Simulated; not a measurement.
Family: H-ended zinc-blende AlP [110] rods of face-fused cages. Isolated molecules, 0 K electronic values unless said otherwise. Each species was relaxed from one start; no search for lower structures was made at this level. All members: neutral, multiplicity 1. Level: PBE-D3(BJ)/def2-SVP.  The removal energy is E(N − 1 electrons) − E(N electrons) at the parent's geometry; ε(HOMO) is measured against the vacuum level.

```csv
species,−ε(HOMO) (eV),vertical ionisation energy (Delta-SCF) (eV)
Al23P23H52 rod of 10 cages,4.55,6.05
Al19P19H44 rod of 8 cages,4.76,withheld
Al15P15H36 rod of 6 cages,5.34,6.79
Al11P11H28 rod of 4 cages,5.65,7.16
Al7P7H20 rod of 2 cages,6.14,7.79
```

### Question
Fit vertical ionisation energy (Delta-SCF) = a + b·x to the 4 complete rows by least squares, with x = −ε(HOMO) in eV. Give a, b and the rms residual, and predict the withheld value.

### Answer
Means of the 4 rows: x̄ = 5.42, ȳ = 6.9475 eV. Σ(x − x̄)² = 1.3346 and Σ(x − x̄)(y − ȳ) = 1.4489, so b = 1.086 and a = ȳ − b·x̄ = 1.061 eV. The rms residual is 0.055 eV. At x = 4.76 the line gives 6.23 eV. The run for Al19P19H44 rod of 8 cages gave 6.32 eV, so the line is off by 0.09 eV, within twice the rms residual.

Codes: unnamed code.
